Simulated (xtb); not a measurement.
xtb input (GFN1-xTB):

```bash
xtb mol.xyz --gfn 1 --opt tight --chrg 0 --uhf 3
```
mol.xyz:
```
3

Ta     0.00000000     0.00000000     0.00000000
F      0.00000000     0.00000000     1.89161714
F     -0.00000000    -0.00000000    -1.89161714
```

End of the output:

```
         :::::::::::::::::::::::::::::::::::::::::::::::::::::
         ::                     SUMMARY                     ::
         :::::::::::::::::::::::::::::::::::::::::::::::::::::
         :: total energy             -12.193022024050 Eh    ::
         :: gradient norm              0.000341116699 Eh/a0 ::
         :: HOMO-LUMO gap              1.126940323539 eV    ::
         ::.................................................::
         :: SCC energy               -12.210691176284 Eh    ::
         :: -> electrostatic           0.071329375100 Eh    ::
         :: repulsion energy           0.018038117548 Eh    ::
         :: dispersion energy         -0.000368965314 Eh    ::
         :: halogen bond corr.         0.000000000000 Eh    ::
         :: add. restraining           0.000000000000 Eh    ::
         :: total charge              -0.000000000342 e     ::
         :::::::::::::::::::::::::::::::::::::::::::::::::::::

           -------------------------------------------------
          |                Property Printout                |
           -------------------------------------------------

    * Orbital Energies and Occupations

         #    Occupation            Energy/Eh            Energy/eV
      -------------------------------------------------------------
         1        2.0000           -0.8101761             -22.0460
         2        2.0000           -0.7908616             -21.5204
         3        2.0000           -0.5086052             -13.8399
         4        2.0000           -0.5086052             -13.8399
         5        2.0000           -0.5064994             -13.7826
         6        2.0000           -0.5017639             -13.6537
         7        2.0000           -0.5017639             -13.6537
         8        2.0000           -0.4975442             -13.5389
         9        1.0000           -0.3526140              -9.5951
        10        1.0000           -0.3526140              -9.5951
        11        1.0000           -0.3363372              -9.1522 (HOMO)
        12                         -0.2949229              -8.0253 (LUMO)
        13                         -0.2949229              -8.0253
        14                          0.0090423               0.2461
        15                          0.0090423               0.2461
        16                          0.1770922               4.8189
        17                          0.2674240               7.2770
      -------------------------------------------------------------
                  HL-Gap            0.0414143 Eh            1.1269 eV
             Fermi-level           -0.3705129 Eh          -10.0822 eV

  Mulliken/CM5 charges         n(s)   n(p)   n(d)
     1Ta    0.86638  1.20902   0.741  0.257  3.135
     2F    -0.43319 -0.60451   1.788  5.645  0.000
     3F    -0.43319 -0.60451   1.788  5.645  0.000

Wiberg/Mayer (AO) data.
largest (>0.10) Wiberg bond orders for each atom

 ---------------------------------------------------------------------------
     #   Z sym  total        # sym  WBO       # sym  WBO       # sym  WBO
 ---------------------------------------------------------------------------
     1  73 Ta   1.994 --     2 F    0.997     3 F    0.997
     2   9 F    1.035 --     1 Ta   0.997
     3   9 F    1.035 --     1 Ta   0.997
 ---------------------------------------------------------------------------

Topologies differ in total number of bonds
Writing topology from bond orders to xtbtopo.mol

 dipole moment from electron density (au)
     X       Y       Z
  -0.0000   0.0000   0.0000  total (Debye):    0.000

           -------------------------------------------------
          |                Geometry Summary                 |
           -------------------------------------------------

      molecular mass/u    :      218.9446820
   center of mass at/Å    :       -0.0000000       0.0000000       0.0000000
  moments of inertia/u·Å² :        0.2711766E-26   0.1197123E+03   0.1197123E+03
Note: The following floating-point exceptions are signalling: IEEE_UNDERFLOW_FLAG IEEE_DENORMAL
normal termination of xtb
rotational constants/cm⁻¹ :        0.6216477E+28   0.1408179E+00   0.1408179E+00

 * 2 selected distances

     #   Z          #   Z                                           value/Å
     1  73 Ta       2   9 F                                       1.7749894 (min)
     1  73 Ta       3   9 F                                       1.7749894 (max)

 * 1 distinct bonds (by element types)

   Z      Z             #   av. dist./Å        max./Å        min./Å
   9 F   73 Ta          2     1.7749894     1.7749894     1.7749894

optimized geometry written to: xtbopt.xyz

           -------------------------------------------------
          | TOTAL ENERGY              -12.193022024050 Eh   |
          | GRADIENT NORM               0.000341116699 Eh/α |
          | HOMO-LUMO GAP               1.126940323539 eV   |
           -------------------------------------------------

------------------------------------------------------------------------
------------------------------------------------------------------------
 total:
 SCF:
 ANC optimizer:
```
